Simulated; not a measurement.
Level of theory: frozen-core fic-MRCISD+Q@CASSCF(2e,2o)/cc-pVTZ // PBE0-D3(BJ)/def2-TZVP.

Input:
```yaml
crystal:
  periodic: [false, false, false]
  atoms:
    - { symbol: Ge, position_ang: [-0.000514, 0.513343, -0.000001] }
    - { symbol: H, position_ang: [-1.334055, -0.258009, 0.000005] }
    - { symbol: H, position_ang: [1.334569, -0.255336, -0.000004] }
basis:
  gaussian: { orbitals: cc-pVTZ }
correlation:
  method: fic_mrcisd_q
  active_space: { window: { electrons: 2, orbitals: 2 } }
magnetization:
  spin_polarized: false
  initial_magnetization: 2
```

Output:

```
Functional definition: HF
433 factors; integrals over basis functions are off by at most 4.9e-4 eV
mean field evaluation 1: about -56503.7473 eV, gradient 7.6e0 eV
mean field evaluation 2: about -56503.7477 eV, gradient 7.6e0 eV
mean field evaluation 4: about -56504.4068 eV, gradient 1.5e0 eV
mean field evaluation 8: about -56504.4198 eV, gradient 1.1e-3 eV
mean field -56504.41984977 eV, -2076.4991294076 hartree, gradient 3.3e-6 eV, S^2 2.000000; 0 other end points of the search recorded, 0 dependent functions left out
reference -56504.41984977 eV, -2076.4991294076 hartree; 18, 16 occupied and 53, 55 virtual orbitals, 433 factors
state -56504.41984977 eV, -2076.4991294076 hartree
contracted CI cycle   1: correlation 0.00000000 eV, 0.0000000000 hartree, residual 2.24e1 eV
contracted CI cycle   2: correlation -4.51260253 eV, -0.1658350841 hartree, residual 4.13e0 eV
contracted CI cycle   3: correlation -4.71048226 eV, -0.1731070303 hartree, residual 1.01e0 eV
contracted CI cycle   4: correlation -4.72504890 eV, -0.1736423444 hartree, residual 2.75e-1 eV
contracted CI cycle   5: correlation -4.72632093 eV, -0.1736890904 hartree, residual 8.26e-2 eV
contracted CI cycle   6: correlation -4.72643175 eV, -0.1736931633 hartree, residual 2.82e-2 eV
contracted CI cycle   7: correlation -4.72644284 eV, -0.1736935706 hartree, residual 8.75e-3 eV
contracted CI cycle   8: correlation -4.72644390 eV, -0.1736936095 hartree, residual 2.32e-3 eV
contracted CI cycle   9: correlation -4.72644397 eV, -0.1736936122 hartree, residual 6.02e-4 eV
state -56504.41984977 eV, -2076.4991294076 hartree; corrected -56509.49693718 eV, -2076.6857089287 hartree
Total energy: -56509.49693718 eV, -2076.6857089287 hartree
```
